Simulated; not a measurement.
Program: an electronic-structure code.

The input (input.yaml):

```yaml
crystal:
  periodic: [false, false, false]
  atoms:
    - { symbol: Hf, position_ang: [0.31992, -0.049898, 0.017059] }
    - { symbol: F, position_ang: [0.785031, 0.263049, 1.840187] }
    - { symbol: Cl, position_ang: [2.383323, 0.034199, -1.083074] }
    - { symbol: Cl, position_ang: [-0.944287, 1.685832, -0.962882] }
    - { symbol: Cl, position_ang: [-0.493323, -2.220702, -0.400385] }
    - { symbol: Si, position_ang: [-3.186266, 0.064171, 1.330647] }
    - { symbol: H, position_ang: [-3.602112, -0.344571, -0.047464] }
    - { symbol: H, position_ang: [-3.801493, -0.83079, 2.364625] }
    - { symbol: H, position_ang: [-3.503992, 1.503718, 1.596968] }
    - { symbol: H, position_ang: [-1.686202, -0.105006, 1.458219] }
basis:
  gaussian: { orbitals: def2-SVP }
hamiltonian:
  xc: pbe
  dispersion: d4
neb:
  order_check: false
  images: 9
  f_tol: 0.05
  max_iterations: 8
  initial_path: linear
  final_atoms:
    - { symbol: Hf, position_ang: [-0.30497805, -0.09766996, -0.29316439] }
    - { symbol: F, position_ang: [-0.32921639, -0.9613059, 1.84820034] }
    - { symbol: Cl, position_ang: [1.50655627, 1.21315304, 0.44020565] }
    - { symbol: Cl, position_ang: [-1.06615168, 1.0220041, -2.20174665] }
    - { symbol: Cl, position_ang: [-0.05952201, -2.32645961, -1.00754591] }
    - { symbol: Si, position_ang: [-2.70759148, 0.44339218, 0.96376453] }
    - { symbol: H, position_ang: [-3.97619275, -0.20459404, 0.47122288] }
    - { symbol: H, position_ang: [-2.53049974, -0.24811113, 2.36147765] }
    - { symbol: H, position_ang: [-3.01086447, 1.86087219, 1.37791841] }
    - { symbol: H, position_ang: [-1.2509407, -0.70127886, 2.1535675] }
  relax_end_points: true
```

Launched with:

```bash
$ dft run input.yaml --threads 4 --pin off --max-ram 5120MiB --backend cpu --events-out ev --progress --plain --runs-dir out
```

**Question.** What happens when this is run?

**Answer.** The program refused the input.

```
Error: invalid value for `basis.gaussian`: such a run doesn't read neb.relax_end_points; remove what it names
```

The PBE-D4/def2-SVP path search behind this (10 atoms in its input) lasted 0.02 s of wall time on 4 threads of Intel Xeon 6975P-C (Granite Rapids). The host was shared with other jobs. The program was a development build.
